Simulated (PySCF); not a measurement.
PySCF input file for C2H4N, SMILES [CH2]N=C, multiplicity 2, PBE/def2-TZVPD. The structure is a stationary point at B3LYP-D3(BJ)/def2-TZVP. The isomer is the one that the SMILES or the coordinates give; other isomers of the formula were not compared.

```python
import numpy as np
from pyscf import gto, scf, dft, lo
from pyscf.data import radii
from pyscf.prop.polarizability import uks as pol

mol = gto.M(
    atom='''
    C    -0.00000000    1.13787103    0.15430612
    N     0.00000000    0.00000000   -0.50603231
    C     0.00000000   -1.13787103    0.15430612
    H     0.00000000    1.17981891    1.24716227
    H     0.00000000    2.06673793   -0.40188588
    H    -0.00000001   -2.06673792   -0.40188589
    H     0.00000000   -1.17981891    1.24716227
    ''',
    basis='def2-TZVPD',
    charge=0,
    spin=1,
    max_memory=1600,
    verbose=4,
)
mf = dft.UKS(mol, xc='pbe').density_fit(auxbasis='def2-universal-jkfit')
mf.grids.level = 3
mf.conv_tol = 1e-10
mf.max_cycle = 100
mf.kernel()
fine, coarse = mf.grids, dft.Grids(mol).set(level=1).build(with_non0tab=True)
for _ in range(3):  # follow internal instabilities
    mf.grids = coarse
    mo, _, stable, _ = mf.stability(return_status=True, nroots=4)
    mf.grids = fine
    if stable:
        break
    mf.kernel(mf.make_rdm1(mo, mf.mo_occ))
mf.analyze()

# [left out here: the lines that compute and print the populations, bond orders and multipoles]
```

Program output:

```
PySCF version 2.14.0

[INPUT] verbose = 4
[INPUT] num. atoms = 7
[INPUT] num. electrons = 23
[INPUT] charge = 0
[INPUT] spin (= nelec alpha-beta = 2S) = 1
[INPUT] symmetry False subgroup None
[INPUT] Mole.unit = angstrom
[INPUT] Symbol           X                Y                Z      unit          X                Y                Z       unit  Magmom
[INPUT]  1 C      0.000000000000   1.137871030000   0.154306120000 AA    0.000000000000   2.150264611777   0.291596306144 Bohr   0.0
[INPUT]  2 N      0.000000000000   0.000000000000  -0.506032310000 AA    0.000000000000   0.000000000000  -0.956262476081 Bohr   0.0
[INPUT]  3 C      0.000000000000  -1.137871030000   0.154306120000 AA    0.000000000000  -2.150264611777   0.291596306144 Bohr   0.0
[INPUT]  4 H      0.000000000000   1.179818910000   1.247162270000 AA    0.000000000000   2.229534616483   2.356795123191 Bohr   0.0
[INPUT]  5 H      0.000000000000   2.066737930000  -0.401885880000 AA    0.000000000000   3.905568658951  -0.759454246530 Bohr   0.0
[INPUT]  6 H     -0.000000010000  -2.066737920000  -0.401885890000 AA   -0.000000018897  -3.905568640053  -0.759454265427 Bohr   0.0
[INPUT]  7 H      0.000000000000  -1.179818910000   1.247162270000 AA    0.000000000000  -2.229534616483   2.356795123191 Bohr   0.0

nuclear repulsion = 66.5548696901204
number of shells = 59
number of NR pGTOs = 200
number of NR cGTOs = 147
basis = def2-TZVPD
ecp = {}


[settings echo left out]
init E= -133.331320194371
  alpha nocc = 12  HOMO = -0.205240908309548  LUMO = -0.0773866029821519
  beta  nocc = 11  HOMO = -0.295486424759964  LUMO = -0.205240908309541

WARN: HOMO -0.205240908309548 >= LUMO -0.205240908309541

cycle= 1 E= -133.1424312391  delta_E= 0.189  |g|= 0.219  |ddm|=  1.4
  alpha nocc = 12  HOMO = -0.14299805263215  LUMO = 0.0119621503384492
  beta  nocc = 11  HOMO = -0.143319896622657  LUMO = -0.0949339018498705
  HOMO = -0.142998052632  LUMO = -0.0949339018499  gap/eV = 1.30789
[...]
spin_pop of  1 N 4f+1      0.00000
spin_pop of  1 N 4f+2      0.00002
spin_pop of  1 N 4f+3      0.00002
spin_pop of  2 C 1s       -0.00001
spin_pop of  2 C 2s        0.02571
spin_pop of  2 C 3s       -0.00008
spin_pop of  2 C 4s        0.00007
spin_pop of  2 C 5s        0.00001
spin_pop of  2 C 6s        0.00001
spin_pop of  2 C 2px       0.54672
spin_pop of  2 C 2py       0.01094
spin_pop of  2 C 2pz       0.01198
spin_pop of  2 C 3px       0.00206
spin_pop of  2 C 3py      -0.00004
spin_pop of  2 C 3pz      -0.00012
spin_pop of  2 C 4px      -0.00002
spin_pop of  2 C 4py      -0.00006
spin_pop of  2 C 4pz      -0.00001
spin_pop of  2 C 3dxy      0.00001
spin_pop of  2 C 3dyz      0.00007
spin_pop of  2 C 3dz^2    -0.00011
spin_pop of  2 C 3dxz      0.00001
spin_pop of  2 C 3dx2-y2   -0.00061
spin_pop of  2 C 4dxy      0.00044
spin_pop of  2 C 4dyz     -0.00000
spin_pop of  2 C 4dz^2    -0.00003
spin_pop of  2 C 4dxz      0.00001
spin_pop of  2 C 4dx2-y2    0.00002
spin_pop of  2 C 5dxy      0.00054
spin_pop of  2 C 5dyz      0.00002
spin_pop of  2 C 5dz^2     0.00000
spin_pop of  2 C 5dxz      0.00001
spin_pop of  2 C 5dx2-y2    0.00000
spin_pop of  2 C 4f-3     -0.00016
spin_pop of  2 C 4f-2      0.00003
spin_pop of  2 C 4f-1      0.00000
spin_pop of  2 C 4f+0      0.00003
spin_pop of  2 C 4f+1      0.00003
spin_pop of  2 C 4f+2     -0.00007
spin_pop of  2 C 4f+3     -0.00000
spin_pop of  3 H 1s       -0.01578
spin_pop of  3 H 2s       -0.00011
spin_pop of  3 H 3s        0.00009
spin_pop of  3 H 2px       0.00075
spin_pop of  3 H 2py       0.00002
spin_pop of  3 H 2pz      -0.00000
spin_pop of  3 H 3px       0.00030
spin_pop of  3 H 3py       0.00001
spin_pop of  3 H 3pz      -0.00003
spin_pop of  4 H 1s       -0.01784
spin_pop of  4 H 2s       -0.00013
spin_pop of  4 H 3s        0.00008
spin_pop of  4 H 2px       0.00117
spin_pop of  4 H 2py       0.00000
spin_pop of  4 H 2pz       0.00001
spin_pop of  4 H 3px       0.00051
spin_pop of  4 H 3py      -0.00002
spin_pop of  4 H 3pz      -0.00001
spin_pop of  5 H 1s       -0.01784
spin_pop of  5 H 2s       -0.00013
spin_pop of  5 H 3s        0.00008
spin_pop of  5 H 2px       0.00117
spin_pop of  5 H 2py       0.00000
spin_pop of  5 H 2pz       0.00001
spin_pop of  5 H 3px       0.00051
spin_pop of  5 H 3py      -0.00002
spin_pop of  5 H 3pz      -0.00001
spin_pop of  6 H 1s       -0.01578
spin_pop of  6 H 2s       -0.00011
spin_pop of  6 H 3s        0.00009
spin_pop of  6 H 2px       0.00075
spin_pop of  6 H 2py       0.00002
spin_pop of  6 H 2pz      -0.00000
spin_pop of  6 H 3px       0.00030
spin_pop of  6 H 3py       0.00001
spin_pop of  6 H 3pz      -0.00003
 ** Mulliken Spin Density (per atom)  **
spin density of  0 C =      0.59743
spin density of  1 N =     -0.13287
spin density of  2 C =      0.59743
spin density of  3 H =     -0.01476
spin density of  4 H =     -0.01623
spin density of  5 H =     -0.01623
spin density of  6 H =     -0.01476
 ** Mulliken pop alpha/beta on meta-lowdin orthogonal AOs **
 ** Mulliken pop       alpha | beta **
pop of  0 C 1s        0.99992 | 0.99993
pop of  0 C 2s        0.53370 | 0.50799
pop of  0 C 3s        0.00253 | 0.00261
pop of  0 C 4s        0.00079 | 0.00073
pop of  0 C 5s        0.00033 | 0.00031
pop of  0 C 6s        0.00013 | 0.00012
pop of  0 C 2px       0.74715 | 0.20043
pop of  0 C 2py       0.51200 | 0.50105
pop of  0 C 2pz       0.54599 | 0.53401
pop of  0 C 3px       0.00206 | 0.00000
pop of  0 C 3py       0.00263 | 0.00267
pop of  0 C 3pz       0.00283 | 0.00295
pop of  0 C 4px       0.00002 | 0.00004
pop of  0 C 4py       0.00060 | 0.00066
pop of  0 C 4pz       0.00022 | 0.00023
pop of  0 C 3dxy      0.00068 | 0.00067
pop of  0 C 3dyz      0.00111 | 0.00104
pop of  0 C 3dz^2     0.00097 | 0.00108
pop of  0 C 3dxz      0.00004 | 0.00003
pop of  0 C 3dx2-y2    0.00093 | 0.00153
pop of  0 C 4dxy      0.00044 | 0.00000
pop of  0 C 4dyz      0.00025 | 0.00025
pop of  0 C 4dz^2     0.00018 | 0.00021
pop of  0 C 4dxz      0.00005 | 0.00004
pop of  0 C 4dx2-y2    0.00008 | 0.00005
pop of  0 C 5dxy      0.00054 | 0.00000
pop of  0 C 5dyz      0.00066 | 0.00064
pop of  0 C 5dz^2     0.00039 | 0.00039
pop of  0 C 5dxz      0.00002 | 0.00000
pop of  0 C 5dx2-y2    0.00010 | 0.00010
pop of  0 C 4f-3      0.00021 | 0.00037
pop of  0 C 4f-2      0.00003 | 0.00000
pop of  0 C 4f-1      0.00004 | 0.00004
pop of  0 C 4f+0      0.00043 | 0.00041
pop of  0 C 4f+1      0.00004 | 0.00001
pop of  0 C 4f+2      0.00033 | 0.00040
pop of  0 C 4f+3      0.00011 | 0.00011
pop of  1 N 1s        0.99995 | 0.99994
pop of  1 N 2s        0.67372 | 0.67963
pop of  1 N 3s        0.00518 | 0.00496
pop of  1 N 4s        0.00030 | 0.00035
pop of  1 N 5s        0.00035 | 0.00036
pop of  1 N 6s        0.00021 | 0.00020
pop of  1 N 2px       0.48883 | 0.59581
pop of  1 N 2py       0.54920 | 0.56370
pop of  1 N 2pz       0.79745 | 0.80495
pop of  1 N 3px       0.00002 | 0.00003
pop of  1 N 3py       0.00238 | 0.00236
pop of  1 N 3pz       0.00330 | 0.00313
pop of  1 N 4px       0.00000 | 0.00000
pop of  1 N 4py       0.00012 | 0.00014
pop of  1 N 4pz       0.00011 | 0.00011
pop of  1 N 3dxy      0.00095 | 0.00000
pop of  1 N 3dyz      0.00205 | 0.00208
pop of  1 N 3dz^2     0.00083 | 0.00095
pop of  1 N 3dxz      0.00104 | 0.00122
pop of  1 N 3dx2-y2    0.00149 | 0.00149
pop of  1 N 4dxy      0.00008 | -0.00000
pop of  1 N 4dyz      0.00028 | 0.00026
pop of  1 N 4dz^2     0.00008 | 0.00009
pop of  1 N 4dxz      0.00001 | 0.00001
pop of  1 N 4dx2-y2    0.00044 | 0.00045
pop of  1 N 5dxy      0.00098 | -0.00000
pop of  1 N 5dyz      0.00010 | 0.00011
pop of  1 N 5dz^2     0.00034 | 0.00033
pop of  1 N 5dxz      0.00004 | 0.00004
pop of  1 N 5dx2-y2    0.00025 | 0.00025
pop of  1 N 4f-3      0.00017 | 0.00018
pop of  1 N 4f-2      0.00001 | 0.00000
pop of  1 N 4f-1      0.00005 | 0.00005
pop of  1 N 4f+0      0.00013 | 0.00013
pop of  1 N 4f+1      0.00000 | 0.00000
pop of  1 N 4f+2      0.00045 | 0.00043
pop of  1 N 4f+3      0.00011 | 0.00009
pop of  2 C 1s        0.99992 | 0.99993
pop of  2 C 2s        0.53370 | 0.50799
pop of  2 C 3s        0.00253 | 0.00261
pop of  2 C 4s        0.00079 | 0.00073
pop of  2 C 5s        0.00033 | 0.00031
pop of  2 C 6s        0.00013 | 0.00012
pop of  2 C 2px       0.74715 | 0.20043
pop of  2 C 2py       0.51200 | 0.50105
pop of  2 C 2pz       0.54599 | 0.53401
pop of  2 C 3px       0.00206 | 0.00000
pop of  2 C 3py       0.00263 | 0.00267
pop of  2 C 3pz       0.00283 | 0.00295
pop of  2 C 4px       0.00002 | 0.00004
pop of  2 C 4py       0.00060 | 0.00066
pop of  2 C 4pz       0.00022 | 0.00023
pop of  2 C 3dxy      0.00068 | 0.00067
pop of  2 C 3dyz      0.00111 | 0.00104
pop of  2 C 3dz^2     0.00097 | 0.00108
pop of  2 C 3dxz      0.00004 | 0.00003
pop of  2 C 3dx2-y2    0.00093 | 0.00153
pop of  2 C 4dxy      0.00044 | 0.00000
pop of  2 C 4dyz      0.00025 | 0.00025
pop of  2 C 4dz^2     0.00018 | 0.00021
pop of  2 C 4dxz      0.00005 | 0.00004
pop of  2 C 4dx2-y2    0.00008 | 0.00005
pop of  2 C 5dxy      0.00054 | 0.00000
pop of  2 C 5dyz      0.00066 | 0.00064
pop of  2 C 5dz^2     0.00039 | 0.00039
pop of  2 C 5dxz      0.00002 | 0.00000
pop of  2 C 5dx2-y2    0.00010 | 0.00010
pop of  2 C 4f-3      0.00021 | 0.00037
pop of  2 C 4f-2      0.00003 | 0.00000
pop of  2 C 4f-1      0.00004 | 0.00004
pop of  2 C 4f+0      0.00043 | 0.00041
pop of  2 C 4f+1      0.00004 | 0.00001
pop of  2 C 4f+2      0.00033 | 0.00040
pop of  2 C 4f+3      0.00011 | 0.00011
pop of  3 H 1s        0.44200 | 0.45778
pop of  3 H 2s        0.00226 | 0.00237
pop of  3 H 3s        0.00144 | 0.00136
pop of  3 H 2px       0.00079 | 0.00004
pop of  3 H 2py       0.00027 | 0.00025
pop of  3 H 2pz       0.00042 | 0.00042
pop of  3 H 3px       0.00030 | 0.00001
pop of  3 H 3py       0.00055 | 0.00055
pop of  3 H 3pz       0.00019 | 0.00022
pop of  4 H 1s        0.41959 | 0.43743
pop of  4 H 2s        0.00273 | 0.00286
pop of  4 H 3s        0.00154 | 0.00146
pop of  4 H 2px       0.00118 | 0.00001
pop of  4 H 2py       0.00050 | 0.00050
pop of  4 H 2pz       0.00042 | 0.00040
pop of  4 H 3px       0.00051 | 0.00000
pop of  4 H 3py       0.00084 | 0.00086
pop of  4 H 3pz       0.00043 | 0.00044
pop of  5 H 1s        0.41959 | 0.43743
pop of  5 H 2s        0.00273 | 0.00286
pop of  5 H 3s        0.00154 | 0.00146
pop of  5 H 2px       0.00118 | 0.00001
pop of  5 H 2py       0.00050 | 0.00050
pop of  5 H 2pz       0.00042 | 0.00040
pop of  5 H 3px       0.00051 | 0.00000
pop of  5 H 3py       0.00084 | 0.00086
pop of  5 H 3pz       0.00043 | 0.00044
pop of  6 H 1s        0.44200 | 0.45778
pop of  6 H 2s        0.00226 | 0.00237
pop of  6 H 3s        0.00144 | 0.00136
pop of  6 H 2px       0.00079 | 0.00004
pop of  6 H 2py       0.00027 | 0.00025
pop of  6 H 2pz       0.00042 | 0.00042
pop of  6 H 3px       0.00030 | 0.00001
pop of  6 H 3py       0.00055 | 0.00055
pop of  6 H 3pz       0.00019 | 0.00022
In total            12.00000 | 11.00000
 [note: PySCF takes these on meta-Lowdin orbitals]
 ** Mulliken atomic charges   ( Nelec_alpha | Nelec_beta ) **
charge of  0C =     -0.11968  (     3.35855      2.76113 )
charge of  1N =     -0.19486  (     3.53099      3.66386 )
charge of  2C =     -0.11968  (     3.35855      2.76113 )
charge of  3H =      0.08878  (     0.44823      0.46299 )
charge of  4H =      0.12832  (     0.42773      0.44395 )
charge of  5H =      0.12832  (     0.42773      0.44395 )
charge of  6H =      0.08878  (     0.44823      0.46299 )
Dipole moment(X, Y, Z, Debye): -0.00000,  0.00000,  1.41979
Mulliken charges [-0.3216 -0.2357 -0.3216  0.21    0.2295  0.2295  0.21  ] spin [ 0.6177 -0.1841  0.6177 -0.0075 -0.0182 -0.0182 -0.0075]
lowdin charges [-0.0655 -0.1008 -0.0655  0.0617  0.0541  0.0541  0.0617] spin [0.4298 0.0635 0.4298 0.017  0.0215 0.0215 0.017 ]
meta_lowdin charges [-0.1197 -0.1949 -0.1197  0.0888  0.1283  0.1283  0.0888] spin [ 0.5974 -0.1329  0.5974 -0.0148 -0.0162 -0.0162 -0.0148]
bond order C1-N2: Mayer 1.279, Wiberg (Lowdin) 2.137
bond order C1-C3: Mayer 0.151, Wiberg (Lowdin) 0.629
bond order N2-C3: Mayer 1.279, Wiberg (Lowdin) 2.137
bond order C1-H4: Mayer 0.932, Wiberg (Lowdin) 0.878
bond order N2-H4: Mayer 0.031, Wiberg (Lowdin) 0.212
bond order C1-H5: Mayer 0.942, Wiberg (Lowdin) 0.917
bond order N2-H5: Mayer -0.017, Wiberg (Lowdin) 0.225
bond order H4-H5: Mayer 0.020, Wiberg (Lowdin) 0.126
bond order N2-H6: Mayer -0.017, Wiberg (Lowdin) 0.225
bond order C3-H6: Mayer 0.942, Wiberg (Lowdin) 0.917
bond order N2-H7: Mayer 0.031, Wiberg (Lowdin) 0.212
bond order C3-H7: Mayer 0.932, Wiberg (Lowdin) 0.878
bond order H6-H7: Mayer 0.020, Wiberg (Lowdin) 0.126
dipole / D [-0.      0.      1.4198] traceless quadrupole (Buckingham) / D A [[-2.4337  0.      0.    ]
 [ 0.      4.4068  0.    ]
 [ 0.      0.     -1.9731]]
ESP charges [ 0.055  -0.3886  0.055   0.0607  0.0786  0.0786  0.0607]
Isotropic polarizability 38.4171652226
Polarizability anisotropy 25.0602184784
```

Self-consistency was reached.
